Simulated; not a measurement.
All-electron atom: Ni4+ in [Ar] 3d6 (the NIST ground configuration). Method: Dirac Kohn-Sham, PBE, spin-unpolarised, spherical densities, point nucleus; open shells are shared between the two j in proportion to 2j + 1; speed of light set to 411.108 atomic units (3 times the physical value, a model run); computed with a radial shooting solver on a logarithmic mesh with Libxc functionals.

Normalised radial functions P(r) = r R(r) (large component), r in bohr:

```
   r/bohr * 3d5/2 (the largest magnitude, 1.08, reaches the edge; | marks zero)
 0.004074 *
 0.004593 *
 0.005179 *
 0.005839 *
 0.006584 *
 0.007364 *
 0.008303 *
 0.009362 *
  0.01056 *
  0.01181 *
  0.01331 *
  0.01501 *
  0.01692 *
  0.01908 *
  0.02134 *
  0.02406 *
  0.02713 *
  0.03059 *
  0.03421 *
  0.03858 |*
  0.04349 |*
  0.04904 |*
  0.05529 |*
  0.06185 | *
  0.06973 | *
  0.07862 |  *
  0.08864 |   *
  0.09915 |    *
   0.1118 |      *
    0.126 |        *
   0.1421 |          *
   0.1602 |             *
   0.1792 |                *
   0.2021 |                    *
   0.2278 |                        *
   0.2569 |                             *
   0.2873 |                                 *
    0.324 |                                      *
   0.3653 |                                           *
   0.4118 |                                               *
   0.4643 |                                                   *
   0.5194 |                                                     *
   0.5856 |                                                      *
   0.6603 |                                                      *
   0.7444 |                                                    *
   0.8327 |                                                 *
   0.9388 |                                             *
    1.059 |                                        *
    1.193 |                                  *
    1.346 |                            *
    1.505 |                      *
    1.697 |                 *
    1.913 |            *
    2.157 |        *
    2.413 |     *
    2.721 |   *
    3.068 | *
```

3d5/2: eigenvalue -68.806 eV, 0 radial nodes, <r> = 0.838 bohr, 90 % of the charge inside 1.39 bohr.

Cost: the calculation behind this took 0.1 s (wall time) on one thread (processor not recorded).
